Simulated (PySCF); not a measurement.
Species: In(NH2Me)Et3, C7H20InN.
Bonds: In1–N2, In1–C9, In1–C16, In1–C23, N2–C3, C9–C10, C16–C17, C23–C24. Hydrogens: H4, H5 on N2; H6, H7, H8 on C3; H11, H12 on C9; H13, H14, H15 on C10; H18, H19 on C16; H20, H21, H22 on C17; H25, H26 on C23; H27, H28, H29 on C24.

Method: PBE0-D3(BJ)/def2-SVP geometry optimisation, gas phase, def2 core potentials past Kr in PySCF; density fitting, grid level 1; the optimiser is geomeTRIC in internal coordinates, started from a GFN2-xTB structure with every atom displaced at random (about 0.03 Å).

At the end of the run (lengths in Å): In1–C16 2.203, N2–H4 1.020, C23–H25 1.103, C3–H8 1.099, C10–H13 1.105, C23–H26 1.104, C3–H7 1.099, In1–C9–C10 114.2°, C9–In1–C23 121.6°, In1–N2–C3 113.5°, C16–In1–C23 118.9°, C9–In1–N2–C3 -58°, N2–In1–C9–C10 -162°, N2–In1–C16–C17 59°, H25–C23–In1–N2 -78°, H18–C16–In1–N2 -66°.

Question: These geometries were met on the way; a selection of coordinates is given. Order them by energy above the end point, lowest first.
A. In1–C16 2.403, N2–H4 0.912, C23–H25 1.194, C3–H8 1.182, C10–H13 1.028, C23–H26 1.033, C3–H7 1.033, In1–C9–C10 109.8°, C9–In1–C23 124.7°, In1–N2–C3 110.8°, C16–In1–C23 116.4°, C9–In1–N2–C3 -71°, N2–In1–C9–C10 -171°, N2–In1–C16–C17 76°, H25–C23–In1–N2 -59°, H18–C16–In1–N2 -49°
B. In1–C16 2.201, N2–H4 1.020, C23–H25 1.104, C3–H8 1.099, C10–H13 1.106, C23–H26 1.103, C3–H7 1.099, In1–C9–C10 113.2°, C9–In1–C23 122.1°, In1–N2–C3 114.1°, C16–In1–C23 118.3°, C9–In1–N2–C3 -69°, N2–In1–C9–C10 -171°, N2–In1–C16–C17 74°, H25–C23–In1–N2 -62°, H18–C16–In1–N2 -49°
C. In1–C16 2.203, N2–H4 1.020, C23–H25 1.103, C3–H8 1.099, C10–H13 1.105, C23–H26 1.104, C3–H7 1.099, In1–C9–C10 114.1°, C9–In1–C23 121.4°, In1–N2–C3 113.5°, C16–In1–C23 118.8°, C9–In1–N2–C3 -59°, N2–In1–C9–C10 -163°, N2–In1–C16–C17 60°, H25–C23–In1–N2 -78°, H18–C16–In1–N2 -64°
D. In1–C16 2.178, N2–H4 1.017, C23–H25 1.101, C3–H8 1.098, C10–H13 1.102, C23–H26 1.101, C3–H7 1.098, In1–C9–C10 110.6°, C9–In1–C23 124.1°, In1–N2–C3 111.5°, C16–In1–C23 117.1°, C9–In1–N2–C3 -70°, N2–In1–C9–C10 -171°, N2–In1–C16–C17 75°, H25–C23–In1–N2 -61°, H18–C16–In1–N2 -49°
E. In1–C16 2.235, N2–H4 1.022, C23–H25 1.102, C3–H8 1.098, C10–H13 1.106, C23–H26 1.104, C3–H7 1.101, In1–C9–C10 111.5°, C9–In1–C23 123.1°, In1–N2–C3 112.5°, C16–In1–C23 117.5°, C9–In1–N2–C3 -69°, N2–In1–C9–C10 -171°, N2–In1–C16–C17 75°, H25–C23–In1–N2 -61°, H18–C16–In1–N2 -48°

Answer: C (0.001 eV), B (0.012 eV), E (0.033 eV), D (0.082 eV), A (1.459 eV).

| step | E above end (eV) | rms distance from the end, all atoms (Å) | largest force (eV/Å) | rms shift of all bonds from the end (Å) |
| --- | --- | --- | --- | --- |
| 15 | 0.001 | 0.026 | 0.022 | 0.000 |
| 4 | 0.012 | 0.285 | 0.079 | 0.001 |
| 2 | 0.033 | 0.295 | 0.463 | 0.007 |
| 1 | 0.082 | 0.303 | 0.622 | 0.009 |
| 0 | 1.459 | 0.312 | 6.871 | 0.060 |

Rows stand in the order of the answer.

The PBE0-D3(BJ)/def2-SVP geometry optimisation behind this (29 atoms in its input) took 4.9 min of wall time on 2 threads of Intel Xeon 6975P-C, with a peak memory of 1.4 GiB. The host was shared with other jobs.
